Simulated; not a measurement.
`C=C(Br)OC` and `C=C(C=N)OC` differ in one atom or group.

PBE0-D4/def2-TZVP geometries, multiplicity 1. Each molecule was computed in one conformer, which needn't be the lowest.

Scalar relativity is left out up to krypton.

```tsv
property	`C=C(Br)OC`
LUMO energy (B3LYP/def2-TZVPP) / eV	-0.28
size of the dipole moment (B3LYP/def2-TZVPP) / D	1.55
HOMO energy (ωB97M-V/def2-TZVPP) / eV	-9.28
size of the dipole moment (PBE/def2-TZVPP) / D	1.58
HOMO–LUMO gap (PBE/def2-TZVPP) / eV	4.89
HOMO energy (PBE0/def2-TZVPP) / eV	-7.08
```

Question: Give the same properties after the change, and the shifts. (An estimate is asked.)

Answer: the program gave:
```tsv
property	`C=C(C=N)OC`	shift
LUMO energy (B3LYP/def2-TZVPP) / eV	-1.57	-1.29
size of the dipole moment (B3LYP/def2-TZVPP) / D	2.79	1.24
HOMO energy (ωB97M-V/def2-TZVPP) / eV	-9.77	-0.49
size of the dipole moment (PBE/def2-TZVPP) / D	2.70	1.12
HOMO–LUMO gap (PBE/def2-TZVPP) / eV	3.81	-1.08
HOMO energy (PBE0/def2-TZVPP) / eV	-7.59	-0.51
```

With PBE0 the HOMO falls by 0.51 eV and the LUMO falls by 1.32 eV, so the gap narrows by about 0.81 eV. PBE moves the HOMO by -0.23 eV and ωB97M-V by -0.49 eV. Dipoles are sizes alone; their direction can turn.

B3LYP here is the variant with VWN-RPA as its local correlation; programs differ in this.

Spin–orbit coupling is left out; it splits and shifts lone-pair levels of the heavy atoms by tenths of an eV.

Positive LUMOs are unbound, so they and the gaps depend on the basis.

Wall-clock times of runs on species here (10 to 13 atoms): PBE0-D4/def2-TZVPP single point (2 runs), 2.8 to 3.3 s each; B97M-V/def2-TZVPP single point, 11 s; wB97M-V/def2-TZVPP single point (2 runs), 11 to 14 s each; PBE0-D4/def2-TZVP relaxation (2 runs), 33 to 50 s each; PBE0-D4/def2-TZVP vibrational analysis, 3.8 min. They ran on 4 threads of Arm Neoverse V1 or Arm Neoverse V2. The hosts were shared, so the times are rough. The program was a development build.
